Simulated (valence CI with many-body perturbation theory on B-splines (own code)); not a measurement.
# E1 line list for Rg LXXXI

Computed by relativistic CI+MBPT: three valence electrons over a frozen Dirac-Fock core [Ar] 3d10, a basis of 11 s, 11 p, 10 d, 8 f, 5 g, 2 h functions for each j, with the one-electron correlation potential Σ1 (screened to all orders), the two-electron term Σ2, the three-electron term Σ3, Breit, model QED; selected single and double excitations, second order for the rest, scaled by the run's own slope (own B-spline code, finite nucleus).

No measured spectrum was set against this ion. As an estimate, large intervals hold to a few tenths of a per cent, small ones and those within an open d or f shell to about a per cent. The list stops below the first excitations out of the core. The start configuration was taken from a lighter ion of the sequence.

Lines 101 to 150 of 600 in falling wavelength, among levels below 3213.9 eV, chosen from the strongest by gf and those to the six lowest levels. Wavelengths and rates use the calculated energies. Electric multipoles are in the length gauge, E1 and E2 with the static RPA response of the core. Weak lines are less certain than strong ones. Lines between different terms over intervals too small for the method are left out, as are lines whose strength nearly cancels. Where a level lies close to another of its J and parity, the split of strength between their lines is uncertain. The highest levels of a list are the least certain.

Levels are named by their leading jj configuration (3d3/2^4 stands for four electrons in 3d with j = 3/2), which in mixed levels can hold well under half, so a name can repeat and another be missing. Letters in brackets count levels of one name in rising energy.

```csv
λ vac (Å),Upper,Lower,A (s⁻¹),log gf,Branch %
43.82,(4p1/2 4d3/2 4d5/2) J=9/2,(4p1/2 4p3/2 4d5/2) J=9/2,1.10e+11,-0.50,2.8
43.73,(4p1/2^2 4d3/2) J=3/2,(4p1/2^2 4p3/2) J=3/2,9.84e+10,-0.95,23.5
43.42,(4p1/2 4d3/2^2) J=5/2,(4p1/2 4p3/2 4d3/2) J=5/2 [a],6.56e+10,-0.95,0.7
42.96,(4s 4p1/2 4d3/2) J=5/2,(4s 4p1/2 4p3/2) J=5/2,6.91e+10,-0.94,50.1
42.92,(4s 4p1/2 4d3/2) J=3/2 [a],(4s 4p1/2 4p3/2) J=3/2 [a],1.91e+10,-1.68,1.4
42.40,(4s 4p1/2 4d3/2) J=1/2,(4s 4p1/2 4p3/2) J=3/2 [b],6.77e+09,-2.44,0.0
41.68,(4s 4p1/2 4d3/2) J=3/2 [b],(4s 4p1/2 4p3/2) J=3/2 [b],1.29e+10,-1.87,0.0
40.71,(4s^2 4d3/2) J=3/2,(4s^2 4p3/2) J=3/2,4.05e+10,-1.40,0.1
40.69,(4s 4p1/2 4d3/2) J=5/2,(4s 4p1/2 4p3/2) J=3/2 [a],1.37e+09,-2.69,1.0
40.31,(4s 4d3/2 4f5/2) J=9/2,(4s 4p3/2 4f5/2) J=9/2,6.28e+10,-0.82,0.2
40.18,(4s 4d3/2 4f7/2) J=11/2,(4s 4p3/2 4f7/2) J=9/2 [a],3.71e+10,-0.97,0.1
39.49,(4s 4p3/2 4f5/2) J=9/2,(4s 4p3/2 4d5/2) J=9/2,5.54e+10,-0.89,0.3
39.38,(4s 4d3/2 4f7/2) J=11/2,(4s 4p3/2 4f7/2) J=11/2,4.62e+10,-0.89,0.1
39.14,(4s 4p1/2 4d3/2) J=3/2 [b],(4s 4p1/2 4p3/2) J=5/2,7.88e+08,-3.14,0.0
37.83,(4s 4p1/2 4d3/2) J=1/2,(4s 4p1/2 4p3/2) J=3/2 [a],1.95e+10,-2.08,0.1
37.25,(4s 4p1/2 4d3/2) J=3/2 [b],(4s 4p1/2 4p3/2) J=3/2 [a],3.82e+10,-1.50,0.1
36.49,(4s 4d3/2 4f7/2) J=11/2,(4s 4d3/2 4d5/2) J=9/2,1.10e+11,-0.58,0.3
36.29,(4p1/2 4p3/2 4f7/2) J=5/2 [a],(4p1/2 4p3/2 4d5/2) J=5/2 [b],1.04e+11,-0.91,0.5
36.24,(4s 4p3/2 4f7/2) J=7/2 [b],(4s 4p3/2 4d5/2) J=5/2 [b],3.68e+11,-0.24,1.2
36.16,(4p1/2 4p3/2 4f7/2) J=7/2 [b],(4p1/2 4p3/2 4d5/2) J=7/2 [b],1.15e+11,-0.74,0.7
36.15,(4p1/2 4p3/2 4f7/2) J=7/2 [a],(4p1/2 4p3/2 4d5/2) J=5/2 [b],3.13e+11,-0.31,1.4
35.97,(4p1/2 4p3/2 4f7/2) J=9/2 [b],(4p1/2 4p3/2 4d5/2) J=7/2 [b],3.08e+11,-0.22,2.1
35.90,(4s 4p3/2 4f7/2) J=3/2,(4s 4p3/2 4d5/2) J=1/2,4.31e+11,-0.48,23.4
35.88,(4s 4d3/2 4f7/2) J=9/2 [a],(4s 4p3/2 4f5/2) J=7/2 [a],1.70e+11,-0.48,0.6
35.77,(4s 4d3/2 4f7/2) J=7/2 [a],(4s 4p3/2 4f5/2) J=5/2 [a],1.57e+11,-0.62,0.6
35.61,(4p1/2 4p3/2 4f7/2) J=3/2,(4p1/2 4p3/2 4d5/2) J=1/2,3.72e+11,-0.55,2.5
35.51,(4s 4p3/2 4f7/2) J=9/2 [a],(4s 4p3/2 4d5/2) J=7/2 [a],3.31e+11,-0.20,15.6
35.51,(4s 4p3/2 4f7/2) J=7/2 [a],(4s 4p3/2 4d5/2) J=7/2 [a],1.62e+11,-0.61,3.6
35.46,(4p1/2 4p3/2 4f7/2) J=5/2 [b],(4p1/2 4p3/2 4d5/2) J=3/2 [b],3.60e+11,-0.39,1.7
35.29,(4s 4d3/2 4f7/2) J=3/2,(4s 4d3/2 4d5/2) J=1/2,4.26e+11,-0.50,1.3
35.26,(4s 4d3/2 4f7/2) J=7/2 [b],(4s 4d3/2 4d5/2) J=5/2 [b],3.62e+11,-0.27,1.0
35.24,(4s 4d3/2 4f7/2) J=5/2 [b],(4s 4d3/2 4d5/2) J=3/2 [b],3.45e+11,-0.41,0.9
35.14,(4s 4p1/2 4f7/2) J=7/2 [b],(4s 4p1/2 4d5/2) J=5/2 [b],5.97e+11,-0.05,79.1
35.10,(4s 4p1/2 4f7/2) J=5/2,(4s 4p1/2 4d5/2) J=3/2,7.28e+11,-0.09,75.9
35.07,(4s 4p3/2 4f7/2) J=5/2 [b],(4s 4p3/2 4d5/2) J=3/2 [b],4.87e+11,-0.27,1.5
35.02,(4s 4p3/2 4f7/2) J=5/2 [a],(4s 4p3/2 4d5/2) J=3/2 [a],5.13e+11,-0.25,17.7
35.01,(4s 4d3/2 4f7/2) J=5/2 [a],(4s 4p3/2 4f5/2) J=3/2 [a],1.95e+11,-0.67,0.7
34.86,(4s 4p1/2 4f7/2) J=5/2,(4s 4p1/2 4d5/2) J=5/2 [b],1.17e+11,-0.89,12.2
34.73,(4s^2 4f7/2) J=7/2,(4s^2 4d5/2) J=5/2,7.57e+11,0.04,99.6
34.73,(4s 4d3/2 4f7/2) J=3/2,(4s 4d3/2 4d5/2) J=3/2 [b],2.25e+11,-0.79,0.7
34.69,(4p1/2^2 4f7/2) J=7/2,(4p1/2^2 4d5/2) J=5/2,5.66e+11,-0.09,61.1
34.67,(4s 4p3/2 4f7/2) J=7/2 [a],(4s 4p3/2 4d5/2) J=5/2 [a],4.86e+11,-0.15,10.8
34.66,(4s 4p1/2 4f7/2) J=7/2 [a],(4s 4p1/2 4d5/2) J=5/2 [a],6.74e+11,-0.01,97.0
34.62,(4p1/2 4p3/2 4f7/2) J=7/2 [a],(4p1/2 4p3/2 4d5/2) J=5/2 [a],7.04e+10,-1.00,0.3
34.58,(4s 4p1/2 4f7/2) J=9/2,(4s 4p1/2 4d5/2) J=7/2,5.67e+11,0.01,87.8
34.54,(4s 4d3/2 4f7/2) J=5/2 [b],(4s 4d3/2 4d5/2) J=5/2 [b],2.04e+11,-0.66,0.6
34.53,(4p1/2 4p3/2 4f7/2) J=7/2 [b],(4p1/2 4p3/2 4d5/2) J=5/2 [a],4.25e+11,-0.22,2.6
34.53,(4p1/2 4p3/2 4f7/2) J=5/2 [a],(4p1/2 4p3/2 4d5/2) J=3/2 [a],5.81e+11,-0.21,3.0
34.46,(4s 4d3/2 4f7/2) J=7/2 [b],(4s 4d3/2 4d5/2) J=7/2 [b],1.36e+11,-0.71,0.4
34.38,(4s 4d3/2 4f7/2) J=5/2 [a],(4s 4d3/2 4d5/2) J=3/2 [a],3.69e+11,-0.41,1.3
```

(1) How does gf follow from A for the line at 40.69 Å?

Answers

(1) gf = 1.4992 × (2J+1)_upper × A / σ², with σ = 2457449 cm⁻¹ and 2J+1 = 6: gf = 0.00205.

The calculation behind this took 70 s (wall time) on one thread of Intel Xeon 6975P-C (Granite Rapids). The host was shared with other jobs.
